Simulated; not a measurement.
A geometry optimisation was started from the structure below. [Al(Me)(OiPr)]+ (intended: SMILES [CH3][Al+][O]C(C)C), torsions set: C8-C7-C9-H14 = 0 deg, C9-C7-C8-H11 = 120 deg.

```xyz
16

Al    -0.1947     0.7510     1.5906
C     -0.0626     1.3615     3.4534
H     -0.3652     0.5430     4.1176
H     -0.7231     2.2236     3.6062
H      0.9742     1.6479     3.6673
O     -0.3406     0.2729     0.0657
C     -0.3890    -0.2439    -1.2916
C     -0.4476    -1.7565    -1.2132
C      0.8309     0.2642    -2.0338
H     -1.3052     0.1564    -1.7341
H     -0.4474    -2.0801    -0.1735
H      0.4171    -2.1850    -1.7138
H     -1.3479    -2.1268    -1.7007
H      1.4425    -0.5693    -2.3746
H      0.5295     0.8583    -2.8945
H      1.4296     0.8833    -1.3712
```
Charge +1, spin multiplicity 1.

Question: What does the optimisation end at, by PBE0/def2-TZVP, restricted as run?

Answer: After 14 energy evaluations the energy has fallen by 9.62 kcal/mol and the intended bonds are there. The end point (C1): very flat minimum (lowest mode 2 cm⁻¹; its symmetry is not resolved). The set torsions now read -57, 179°.

Final geometry:
Bonds (Å): Al1–C2 1.906, Al1–O6 1.597, C2–H3 1.092, C2–H4 1.093, C2–H5 1.092, O6–C7 1.444, C7–C8 1.509, C7–C9 1.509, C7–H10 1.093, C8–H11 1.091, C8–H12 1.093, C8–H13 1.092, C9–H14 1.093, C9–H15 1.092, C9–H16 1.091; angles (°): C2–Al1–O6 179.1, Al1–C2–H3 109.5, Al1–C2–H4 109.4, Al1–C2–H5 109.5, H3–C2–H4 109.5, H3–C2–H5 109.5, H4–C2–H5 109.5, Al1–O6–C7 176.6, O6–C7–C8 108.8, O6–C7–C9 108.8, O6–C7–H10 105.0, C8–C7–C9 113.8, C8–C7–H10 110.0, C9–C7–H10 110.0, C7–C8–H11 111.4, C7–C8–H12 110.9, C7–C8–H13 109.5, H11–C8–H12 109.3, H11–C8–H13 107.8, H12–C8–H13 107.9, C7–C9–H14 110.9, C7–C9–H15 109.5, C7–C9–H16 111.4, H14–C9–H15 107.9, H14–C9–H16 109.3, H15–C9–H16 107.8.

Another start of this set ends 5.44 kcal/mol lower at this level (bonds 2 Al–C, 1 Al–O, 1 C–C, 10 C–H, 1 C–O; Cs). Bonds are judged by distance (1.2 times the sum of covalent radii, 1.32 for bridging hydrogen, 1.5 where pieces are held stiffly; atoms across a flat four-ring of two O, N, S or halogen bridges, and doubly bridged s-block atoms, are not joined).
